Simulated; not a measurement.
`C[S][Sn][NH2]` + H–F → `C[S][Sn][F]` + NH₃  (ligand exchange at the Sn–N bond)

Isolated molecules relaxed with PBE0-D4/def2-TZVP; ΔE leaves out vibrations. CCSD(T)/CBS is the MP2 limit (def2-TZVPP, def2-QZVPP) plus CCSD(T) − MP2 in def2-TZVPP, frozen cores. This one scheme is used for every species. DFT in def2-TZVPP. Elements past krypton have def2 core potentials. For Sn outer-core shells are correlated without core-valence functions, which leaves a few kJ/mol of doubt a bond. One conformer a species, not always the lowest.

`C[S][Sn][NH2]`:

Z-matrix (Å, degrees):
```
C
S 1 1.812
H 1 1.090 2 107.3
H 1 1.091 2 111.3 3 118.6
H 1 1.091 2 111.3 3 -118.5
Sn 2 2.436 1 106.3 3 179.9
N 6 2.016 2 96.9 1 -0.1
H 7 1.008 6 127.0 2 -0.1
H 7 1.008 6 121.7 2 179.9
```

H–F:

```xyz
2

F     0.298    0.328   -0.124
H    -0.298   -0.328    0.124
```

`C[S][Sn][F]`:

Z-matrix (Å, degrees):
```
C
S 1 1.816
H 1 1.089 2 111.0
H 1 1.089 2 108.4 3 120.7
H 1 1.089 2 108.4 3 -120.7
Sn 2 2.412 1 105.0 3 -0.2
F 6 1.956 2 95.9 1 0.0
```

NH₃:

```xyz
4

N    -0.116   -0.026    0.255
H     0.876   -0.224    0.273
H    -0.535   -0.660   -0.414
H    -0.225    0.910   -0.115
```

Task: Is it downhill or uphill in electronic energy at CCSD(T)/CBS, and by how much? (Best estimate.)

Result: Computed: Downhill: ΔE = -16.1 kcal/mol.

Task: What do these levels give: revPBE-D4, PBE-QIDH, RPA@PBE/def2-TZVPP, MP2/def2-SVP, CCSD/def2-TZVPP, MP2/CBS(def2)? (Estimate.)

Result: Computed: revPBE-D4 -17.7, PBE-QIDH -15.9, RPA@PBE/def2-TZVPP -15.7, MP2/def2-SVP -17.6, CCSD/def2-TZVPP -15.5, MP2/CBS(def2) -15.1 kcal/mol.

Largest T1 diagnostic among the species: 0.016.

From r2SCAN to r2SCAN0 (25 % exact exchange), in def2-TZVPP and without D4, ΔE moves by +1.4 kcal/mol. The D4 term adds +1.9 kcal/mol with B3LYP and +1.0 kcal/mol with PBE0; it sums over pairs of atoms, weighted by their polarisabilities, and B3LYP, whose exchange is more repulsive, gets the larger term. In def2-TZVPP, CCSD(T) changes the Hartree–Fock value by +4.2 kcal/mol (the triples alone add +0.4 kcal/mol) and MP2 changes it by +5.2 kcal/mol.

B3LYP here is the variant with VWN-RPA as its local correlation; programs differ in this.

Wall times of runs on species here (2 to 9 atoms): revPBE-D4/def2-TZVPP single point (4 runs), 0.15 to 2.5 s each; PBE-D4/def2-TZVPP single point (4 runs), 0.2 to 3.1 s each; CCSD(T)/def2-SVP single point (4 runs), 0.15 to 5.5 s each; PBE0-D4/def2-TZVP relaxation (4 runs), 0.76 to 37 s each; MP2/def2-QZVPP single point (2 runs), 16 to 21 s each; CCSD(T)/def2-TZVPP single point (4 runs), 0.25 s to 2.5 min each. They ran on 2 to 4 threads of AMD EPYC 7R13 or Arm Neoverse V2 (where recorded). Some hosts were shared, and the program was a development build.
